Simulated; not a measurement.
Ionisation ladder of bromine, from Br to Br21+. Each ion is in the ground configuration listed by NIST, and IE = E(next ion) - E(this ion). All-electron calculation, scalar-relativistic Kohn-Sham, r2SCAN, spin-polarised, spherical densities, finite nucleus; open shells are filled with parallel spins first; meta-GGA in the generalised Kohn-Sham scheme; Fermi nuclear charge, rms radius 4.1629 fm. Program: a radial shooting solver on a logarithmic mesh with Libxc functionals.

species	configuration	E (hartree)	IE, Delta-SCF (eV)	-e(HOMO) (eV)	HOMO	<r> HOMO (bohr)	IE, NIST (eV)	kind	error (eV)
Br	[Ar] 3d10 4s2 4p5	-2606.84520	11.984	7.667	4p down	2.11	11.814	exp.	+0.170
Br+	[Ar] 3d10 4s2 4p4	-2606.40480	21.030	16.440	4p down	1.97	21.591	exp.	-0.561
Br2+	[Ar] 3d10 4s2 4p3	-2605.63195	35.678	30.049	4p up	1.83	34.87	exp.	+0.807
Br3+	[Ar] 3d10 4s2 4p2	-2604.32080	47.277	41.415	4p up	1.75	47.78	exp.	-0.505
Br4+	[Ar] 3d10 4s2 4p1	-2602.58341	59.084	53.193	4p up	1.69	59.60	exp.	-0.511
Br5+	[Ar] 3d10 4s2	-2600.41213	87.316	81.318	4s	1.47	87.39	exp.	-0.074
Br6+	[Ar] 3d10 4s1	-2597.20332	103.51	97.305	4s up	1.43	103.0	semi-emp.	+0.5
Br7+	[Ar] 3d10	-2593.39938	193.55	177.03	3d	0.574	192.6	exp.	+0.9
Br8+	[Ar] 3d9	-2586.28664	227.75	210.41	3d down	0.557	224	theory	+3.7
Br9+	[Ar] 3d8	-2577.91713	263.51	245.42	3d down	0.541	261	theory	+2.5
Br10+	[Ar] 3d7	-2568.23349	300.68	281.92	3d down	0.527	301	theory	-0.3
Br11+	[Ar] 3d6	-2557.18354	339.10	319.76	3d down	0.514	338	theory	+1.1
Br12+	[Ar] 3d5	-2544.72179	395.51	374.39	3d up	0.494	393	theory	+2.5
Br13+	[Ar] 3d4	-2530.18702	438.79	416.99	3d up	0.483	436	theory	+2.8
Br14+	[Ar] 3d3	-2514.06183	483.38	460.95	3d up	0.472	481	theory	+2.4
Br15+	[Ar] 3d2	-2496.29786	529.20	506.17	3d up	0.462	530	theory	-0.8
Br16+	[Ar] 3d1	-2476.85028	576.08	552.56	3d up	0.453	577	theory	-0.9
Br17+	[Ar]	-2455.67977	721.61	699.94	3p	0.484	716	semi-emp.	+5.3
Br18+	[Ne] 3s2 3p5	-2429.16104	765.18	743.57	3p down	0.479	761	semi-emp.	+4.2
Br19+	[Ne] 3s2 3p4	-2401.04118	808.17	787.04	3p down	0.473	810	semi-emp.	-1.6
Br20+	[Ne] 3s2 3p3	-2371.34138	871.24	848.24	3p up	0.466	870	semi-emp.	+1.2
Br21+	[Ne] 3s2 3p2	-2339.32383	917.43	894.52	3p up	0.461	921	semi-emp.	-3.4

Reference values: NIST Atomic Spectra Database (exp. = measured, semi-emp. = semi-empirical, theory = theoretical value adopted there). Errors are taken from the NIST values before rounding. The ionisation energy per charge of the ion left behind rises most, in proportion, at Br7+ ([Ar] 3d10), from 14.787 to 24.193 eV. Against the entries that are not theoretical the mean signed error is +0.1 % and the largest -2.6 %. Open shells are spherical and high-spin; term and fine-structure splittings are not resolved.

Run times: 23 timed runs behind this took 0.09 to 0.17 s of wall time each (median 0.11 s), on one thread (processor not recorded).
